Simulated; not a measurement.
# Worked example: the barrier

An elementary step of C2H6BFO, closed shell (C₂H₆BFO ([CH3][O][B]([CH3])[F]) → C₂H₅BO ([CH3][B]1[CH2][O]1) + HF; bonds formed: B1–C4, F2–H5; bonds broken: B1–F2, C4–H5). “Start” is the structure reached by relaxing down from the saddle towards the reactants; PBE0-D4/def2-TZVP structures. The saddle:

| atom | x (Å) | y (Å) | z (Å) |
| --- | --- | --- | --- |
| B1 | 0.1045 | -0.2108 | -0.2423 |
| F2 | -1.2683 | 0.2965 | -1.2376 |
| O3 | 1.2960 | 0.0625 | -0.8139 |
| C4 | 0.7316 | 1.2871 | -0.2381 |
| H5 | -0.7118 | 1.0448 | -0.6391 |
| C6 | -0.4206 | -1.3220 | 0.7004 |
| H7 | 0.6774 | 2.0780 | -0.9873 |
| H8 | 1.2175 | 1.6082 | 0.6798 |
| H9 | -1.3726 | -1.0662 | 1.1657 |
| H10 | 0.3112 | -1.5338 | 1.4835 |
| H11 | -0.5649 | -2.2443 | 0.1293 |

Program: an electronic-structure code. Basis: def2-TZVPP and def2-QZVPP. Cores are frozen in the correlated methods.

Energies in eV:

| quantity | saddle | start |
| --- | --- | --- |
| Hartree–Fock, triple zeta (X = 3) | -7572.37537 | -7577.20044 |
| Hartree–Fock, quadruple zeta (X = 4) | -7572.72071 | -7577.55560 |
| MP2 correlation, X = 3 | -26.35093 | -25.31859 |
| MP2 correlation, X = 4 | -28.31277 | -27.28048 |
| CCSD(T) correlation, X = 3 | -28.06864 | -27.13946 |

Work out the barrier at the basis limit: extrapolate Hartree–Fock as E(X) = E∞ + A exp(−7.88 √X) and the MP2 correlation as E(X) = E∞ + B X^−2.97 (the exponents that Neese and Valeev fitted for def2-TZVPP and QZVPP), then add CCSD(T) − MP2 in triple zeta.

Each step is linear, so take the differences first (saddle − start): Hartree–Fock 4.82507 (X = 3) and 4.83489 (X = 4); MP2 correlation -1.03234 and -1.03229; CCSD(T) correlation -0.92918.
Two points give E∞ = E(4) + w [E(4) − E(3)], with w = 1/(exp(7.88 (2 − √3)) − 1) = 0.1377 for Hartree–Fock and w = 1/((4/3)^2.97 − 1) = 0.7407 for the correlation.
Hartree–Fock: 4.83489 + 0.1377 × 0.00982 = 4.8362 eV.
MP2 correlation: -1.03229 + 0.7407 × 0.00005 = -1.0323 eV.
CCSD(T) − MP2: -0.92918 − (-1.03234) = 0.1032 eV.
Sum: 4.8362 + (-1.0323) + 0.1032 = 3.9071 eV, or 90.10 kcal/mol. Plain CCSD(T) in triple zeta gives 3.8959 eV, so the larger basis shifts the result by 0.0112 eV.

T1 diagnostic: at most 0.014.

Labels in which every atom is bracketed show which atoms are joined, not bond orders.

For scale, one of the runs: CCSD(T)/def2-TZVPP, 239 basis functions, launched by `dft run in.yaml --threads 4 --pin off --events-out ev --progress --plain --max-ram 9574MiB`. Hardware: 4 CPU threads of an Arm Neoverse V1, shared host. Wall time 2.2 min; peak host memory 5 GiB.
